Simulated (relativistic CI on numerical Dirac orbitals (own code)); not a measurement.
# Lr39+: sensitivity of the levels to the model

Base calculation: Dirac-Coulomb-Breit CI, separate exchange-only KLI orbitals for each configuration, model QED, unscaled Slater integrals.

Configuration list (outside the closed core [Kr] 4d10): 4f14.5s2.5p2, 4f14.5s.5p3, 4f14.5s2.5p.5d, 4f14.5p4, 4f14.5s2.5d2, 4f14.5s2.5p.5f, 4f14.5s.5p2.5d, 4f14.5s2.5p.5g, 4f14.5s.5p2.5f, 4f14.5s2.5f2, 4f14.5p2.5d2, 4f12.5s2.5p4, 4f14.5p3.5d, 4f14.5s2.5d.5f, 4f13.5s2.5p3, 4f14.5s.5p2.5g, 4f14.5s.5p.5d2, 4f14.5s2.5p.6s, 4f13.5s.5p4, 4f14.5s2.5g2, 4f14.5s2.5d.6s, 4f14.5p2.5f2, 4f14.5s2.5p.6p, 4f14.5s2.5d.5g, 4f14.5p3.5f, 4f14.5s.5p.5d.5f, 4f13.5s.5p3.5d, 4f14.5p3.6s, 4f14.5s2.5f.6s, 4f13.5s2.5p.5d2, 4f14.5s.5p.5d.6s, 4f13.5s2.5p2.5d, 4f14.5s.5p2.6s, 4f14.5s2.5p.6d, 4f14.5p2.5g2, 4f14.5s2.6s2. Levels of other configurations are missing.

The lowest level and the first level of each name with at least 55 % of one term (blank where a level has no safe partner in the second run):

| Level | Base (eV) | Shift (eV) |
| --- | --- | --- |
| 4f14.5s2.5p2 3P_0 | 0.000 | 0.000 |
| 4f14.5s2.5p2 3P_1 | 147.911 | -0.001 |
| 4f14.5s2.5p2 1D_2 | 151.140 | 0.000 |
| 4f14.5s2.5p.5d 3F°_2 | 288.177 | +0.330 |
| 4f14.5s2.5p2 3P_2 | 301.638 | +0.006 |
| 4f14.5s2.5p2 1S_0 | 308.811 | +0.008 |
| 4f14.5s.5p3 3D°_3 | 390.632 | +1.222 |
| 4f14.5s.5p3 3P°_0 | 394.803 | +1.216 |
| 4f14.5s.5p3 1D°_2 | 402.311 | +1.200 |
| 4f14.5s2.5p.5d 3P°_0 | 449.328 | +0.363 |
| 4f14.5s2.5p.5d 3P°_1 | 449.522 | +0.361 |
| 4f14.5s2.5p.5d 3F°_4 | 467.021 | +0.281 |
| 4f14.5s2.5p.5d 3D°_3 | 481.634 | +0.298 |
| 4f14.5s2.5p.5d 1P°_1 | 483.651 | +0.297 |

At this charge energies of transitions that change n are usually good to better than 1 %, and those within a shell (Δn = 0) to a few per cent.

Problem. One thing was changed in a second run, which moved the levels as shown. Which?
A. valence Slater integrals scaled by 0.9
B. Breit term removed
C. QED terms removed
D. configuration mixing switched off

Solution. C. QED terms removed. QED shifts follow the density of s (and p1/2) electrons at the nucleus, so configurations move by their count of such electrons; where none moves, the smaller shifts of p3/2 electrons and of j = l + 1/2 against j = l − 1/2 set the pattern.

LS names give the leading component of a level, which can be under half, so a name can repeat, a term be missing and a line seem to break the LS rules.

Of two timed runs behind this, the shorter took 4.8 s of wall time and the longer 6.4 s, on one thread (processor not recorded).
